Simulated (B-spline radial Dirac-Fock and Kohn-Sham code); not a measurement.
# Core-hole lifetimes of Ra⁶⁺

System: radium as Ra⁶⁺, 1s2 2s2 2p6 3s2 3p6 3d10 4s2 4p6 4d10 4f14 5s2 5p6 5d10 6s2 6p2.

Method: one-electron (LDA, Dirac) transition rates at Dirac-Fock energies. Computed with a radial B-spline solver.

Partial widths are in eV. Coster-Kronig decay leaves a hole in the same principal shell; its rates are the weakest part of the model, often 1.5 to 2.5 times too large and more for N holes. Holes without an open Auger channel, or with an unreliable SCF state, are not listed.

```tsv
hole	radiative	Auger	Coster-Kronig	total	fluorescence yield	lifetime (fs)
K (1s)	75.9	1.92	0	77.8	0.975	0.00846
L1 (2s)	1.95	2.18	11.2	15.3	0.127	0.0430
L2 (2p1/2)	3.39	3.06	0.822	7.27	0.466	0.0905
L3 (2p3/2)	2.90	4.36	0	7.26	0.400	0.0907
M1 (3s)	0.0859	1.51	17.1	18.7	0.00459	0.0352
M2 (3p1/2)	0.0961	1.61	12.2	13.9	0.00692	0.0474
M3 (3p3/2)	0.106	2.17	7.73	10.0	0.0106	0.0658
M4 (3d3/2)	0.132	2.97	0.00625	3.11	0.0427	0.212
M5 (3d5/2)	0.124	3.16	0	3.28	0.0377	0.201
N1 (4s)	0.00428	0.349	9.01	9.37	0.000457	0.0703
N2 (4p1/2)	0.00591	0.361	12.7	13.0	0.000454	0.0505
N3 (4p3/2)	0.00418	0.405	6.74	7.15	0.000585	0.0921
N4 (4d3/2)	0.00308	0.532	4.34	4.88	0.000632	0.135
N5 (4d5/2)	0.00246	0.598	4.67	5.27	0.000466	0.125
N6 (4f5/2)	7.18e-05	0.0615	0	0.0616	0.00117	10.7
N7 (4f7/2)	6.59e-05	0.0616	0	0.0617	0.00107	10.7
```
